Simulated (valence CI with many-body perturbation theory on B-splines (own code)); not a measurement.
**E1 transitions of Sg⁷⁵⁺**

Method: configuration interaction combined with many-body perturbation theory (CI+MBPT): three valence electrons over a frozen Dirac-Fock core [Ar] 3d10, a basis of 11 s, 11 p, 10 d, 8 f, 5 g, 2 h functions for each j, with the one-electron correlation potential Σ1, the two-electron term Σ2, the three-electron term Σ3, Breit, model QED; selected CI, second order for the rest, scaled by the run's own slope (own B-spline code, finite nucleus).

The last digits are not significant, and no measured levels were compared; by estimate large intervals hold to a few tenths of a per cent, small ones and those within an open d or f shell to about a per cent.

Lines 201 to 250 of 545 in falling wavelength, among levels below 2736.2 eV, chosen from the strongest by gf and those to the six lowest levels. Wavelengths and rates use the calculated energies. Electric multipoles are in the length gauge with retardation, E1 and E2 with the static RPA response of the core. Weak lines are less certain than strong ones. Lines between different terms over intervals too small for the method are left out, as are lines whose strength nearly cancels. Where a level lies close to another of its J and parity, the split of strength between their lines is uncertain. The highest levels of a list are the least certain.

Levels are named by their leading jj configuration (3d3/2^4 stands for four electrons in 3d with j = 3/2), which in mixed levels can hold well under half, so a name can repeat and another be missing. Letters in brackets count levels of one name in rising energy.

```tsv
λ vac (nm)	Upper	Lower	A (s⁻¹)	log gf	Branch %
3.008	(4s 4d5/2 4f5/2) J=7/2 [b]	(4s 4d3/2 4d5/2) J=5/2 [b]	3.16e+11	-0.47	9.0
3.007	(4s 4d5/2^2) J=7/2	(4s 4p3/2 4d5/2) J=7/2 [b]	7.70e+11	-0.08	15.9
3.005	(4s 4d3/2 4d5/2) J=3/2 [a]	(4s 4p3/2 4d3/2) J=1/2 [a]	3.64e+11	-0.70	2.6
3.005	(4s 4d5/2 4f5/2) J=3/2 [a]	(4s 4p3/2 4f5/2) J=5/2 [a]	5.14e+11	-0.56	15.8
3.004	(4s^2 4d5/2) J=5/2	(4s^2 4p3/2) J=3/2	1.74e+12	0.15	100.0
3.002	(4s 4d3/2 4d5/2) J=3/2 [a]	(4s 4p3/2 4d3/2) J=3/2 [a]	8.56e+11	-0.33	6.2
3.001	(4s 4d5/2 4f7/2) J=11/2 [a]	(4s 4p3/2 4f7/2) J=9/2 [a]	4.32e+11	-0.15	23.4
3.000	(4s^2 4f5/2) J=5/2	(4s^2 4d3/2) J=3/2	9.89e+11	-0.10	90.0
3.000	(4s 4p3/2 4f5/2) J=3/2 [b]	(4s 4p3/2 4d3/2) J=1/2 [b]	1.11e+12	-0.22	5.5
2.998	(4s 4d3/2 4f5/2) J=3/2 [a]	(4s 4d3/2^2) J=3/2	6.56e+11	-0.45	3.3
2.998	(4s 4d5/2^2) J=5/2	(4s 4p3/2 4d5/2) J=7/2 [a]	2.63e+11	-0.67	6.6
2.994	(4s 4d5/2 4f5/2) J=3/2 [b]	(4s 4d3/2 4d5/2) J=3/2 [b]	1.07e+12	-0.24	31.7
2.993	(4s 4p3/2 4d5/2) J=5/2 [b]	(4s 4p3/2^2) J=3/2	2.71e+12	0.34	14.4
2.993	(4s 4d5/2 4f7/2) J=3/2	(4s 4p3/2 4f7/2) J=5/2 [a]	4.18e+11	-0.65	16.2
2.991	(4s 4p1/2 4d5/2) J=5/2 [a]	(4s 4p1/2 4p3/2) J=3/2 [a]	1.60e+12	0.11	95.5
2.990	(4s 4d5/2 4f7/2) J=5/2	(4s 4p3/2 4f7/2) J=7/2 [a]	4.03e+11	-0.49	16.4
2.989	(4s 4d3/2 4f5/2) J=5/2 [b]	(4s 4d3/2^2) J=5/2	5.54e+11	-0.35	2.5
2.987	(4s 4d3/2 4f5/2) J=3/2 [b]	(4s 4d3/2^2) J=1/2	9.80e+11	-0.28	4.7
2.986	(4p1/2 4d5/2^2) J=5/2	(4p1/2 4p3/2 4d5/2) J=5/2 [a]	1.62e+12	0.11	47.5
2.986	(4s 4p3/2 4d5/2) J=3/2 [b]	(4s 4p3/2^2) J=1/2	1.43e+12	-0.12	7.7
2.985	(4s 4d5/2 4f5/2) J=1/2 [b]	(4s 4d3/2 4d5/2) J=1/2	7.81e+11	-0.68	19.8
2.984	(4s 4d5/2 4f5/2) J=1/2 [a]	(4s 4p3/2 4f5/2) J=1/2	1.38e+12	-0.43	44.3
2.984	(4s 4p3/2 4f5/2) J=5/2 [b]	(4s 4p3/2 4d3/2) J=3/2 [b]	1.55e+12	0.09	8.2
2.980	(4p1/2 4d5/2^2) J=3/2	(4p1/2 4p3/2 4d5/2) J=3/2 [a]	1.57e+12	-0.08	45.1
2.979	(4p1/2 4p3/2 4d5/2) J=5/2 [b]	(4p1/2 4p3/2^2) J=3/2	2.63e+12	0.32	18.4
2.978	(4s 4d3/2 4f5/2) J=5/2 [a]	(4s 4d3/2^2) J=3/2	5.59e+11	-0.35	2.9
2.975	(4s 4d5/2 4f5/2) J=5/2 [b]	(4s 4d3/2 4d5/2) J=5/2 [b]	9.30e+11	-0.13	28.1
2.973	(4s 4d3/2 4f5/2) J=1/2	(4s 4d3/2^2) J=1/2	1.30e+12	-0.46	5.7
2.971	(4s 4d5/2 4f5/2) J=7/2 [b]	(4s 4p3/2 4f5/2) J=7/2 [a]	4.39e+11	-0.33	12.4
2.969	(4s 4d5/2 4f5/2) J=1/2 [a]	(4s 4p3/2 4f5/2) J=3/2 [a]	1.34e+12	-0.45	43.0
2.968	(4s 4p3/2 4d5/2) J=7/2 [a]	(4s 4p3/2^2) J=5/2	1.34e+12	0.15	38.2
2.967	(4s 4d5/2 4f7/2) J=7/2 [a]	(4s 4p3/2 4f5/2) J=7/2 [b]	2.61e+11	-0.56	11.6
2.964	(4s 4d3/2 4d5/2) J=7/2 [b]	(4s 4p3/2 4d3/2) J=5/2 [a]	2.74e+11	-0.54	1.4
2.960	(4s 4d3/2 4f5/2) J=7/2 [b]	(4s 4d3/2^2) J=5/2	1.65e+12	0.24	7.7
2.959	(4s 4d5/2 4f5/2) J=9/2 [a]	(4s 4p3/2 4f5/2) J=9/2	6.49e+11	-0.07	22.3
2.958	(4p1/2 4d5/2^2) J=9/2	(4p1/2 4p3/2 4d5/2) J=9/2	6.53e+11	-0.07	19.1
2.958	(4s 4p3/2 4f5/2) J=3/2 [a]	(4s 4p3/2 4d3/2) J=1/2 [a]	1.25e+12	-0.18	15.1
2.952	(4s 4d5/2 4f5/2) J=7/2 [b]	(4s 4d3/2 4d5/2) J=7/2 [b]	3.86e+11	-0.39	10.9
2.950	(4s 4p3/2 4f5/2) J=7/2 [b]	(4s 4p3/2 4d3/2) J=5/2 [b]	1.51e+12	0.20	11.8
2.950	(4s 4d5/2 4f7/2) J=11/2 [b]	(4s 4p3/2 4f7/2) J=9/2 [a]	3.90e+11	-0.21	13.7
2.950	(4s 4d5/2 4f5/2) J=3/2 [a]	(4s 4d3/2 4d5/2) J=3/2 [a]	1.64e+12	-0.07	50.3
2.947	(4s 4p3/2 4f5/2) J=5/2 [a]	(4s 4p3/2 4d3/2) J=3/2 [a]	1.86e+12	0.16	17.7
2.946	(4p1/2 4p3/2 4d5/2) J=7/2 [b]	(4p1/2^2 4f5/2) J=5/2	9.16e+11	-0.02	8.3
2.946	(4s 4p3/2 4f5/2) J=7/2 [a]	(4s 4p3/2 4d3/2) J=5/2 [a]	1.91e+12	0.30	18.4
2.945	(4s 4p1/2 4d5/2) J=5/2 [b]	(4s 4p1/2 4p3/2) J=5/2	3.04e+11	-0.62	18.9
2.943	(4p1/2 4d3/2 4f5/2) J=5/2	(4p1/2 4d3/2^2) J=5/2	8.91e+11	-0.16	24.7
2.943	(4s 4p3/2 4f5/2) J=1/2	(4s 4p3/2 4d3/2) J=1/2 [a]	9.81e+11	-0.59	71.9
2.941	(4p1/2^2 4f5/2) J=5/2	(4p1/2^2 4d3/2) J=3/2	6.90e+11	-0.27	9.4
2.941	(4p1/2 4p3/2 4f5/2) J=7/2 [b]	(4p1/2 4p3/2 4d3/2) J=5/2 [b]	2.42e+12	0.40	14.1
2.941	(4s 4d5/2^2) J=5/2	(4s 4p3/2 4d5/2) J=5/2 [a]	1.90e+12	0.17	47.5
```

(1) How does gf follow from A for the line at 2.960 nm?

Results:

(1) gf = 1.4992 × (2J+1)_upper × A / σ², with σ = 3378541 cm⁻¹ and 2J+1 = 8: gf = 1.74.

The calculation behind this took 2.1 min on one thread of Intel Xeon Platinum 8259CL (Skylake/Cascade Lake). The host was shared with other jobs.
